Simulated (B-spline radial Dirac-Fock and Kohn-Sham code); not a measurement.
**Characteristic X-ray lines: Rn⁶⁷⁺**

System: Rn⁶⁷⁺ in the configuration 1s2 2s2 2p6 3s2 3p6 3d1.

The run's input, task.json:

```json
{"items": [{
  "Z": 86,
  "q": 67,
  "cfg": [[1, 0, 2], [2, 0, 2], [2, 1, 6], [3, 0, 2], [3, 1, 6], [3, 2, 1]],
  "A": 222,
  "rrms": 5.6915,
  "do": ["binding"]
}]}
```

Command: `python xray_run.py task.json out`

These are calculated numbers from a radial B-spline solver; the model is Dirac-Fock (average of configuration) total-energy differences with a finite nucleus, the Breit interaction including its frequency dependence, and self-energy and vacuum-polarisation corrections. A line energy is the difference of two single-hole energies; the list is a selection of electric-dipole transitions between resolved j subshells. The model has no electron correlation.

```tsv
line	energy (keV)	wavelength (Å)
Kβ1	95.751	0.12949
Kβ3	95.032	0.13047
Kα1	83.951	0.14769
Kα2	81.187	0.15271
Lβ3	15.240	0.81352
Lβ4	14.520	0.85386
Lη	13.567	0.91387
Lℓ	10.803	1.1477
```
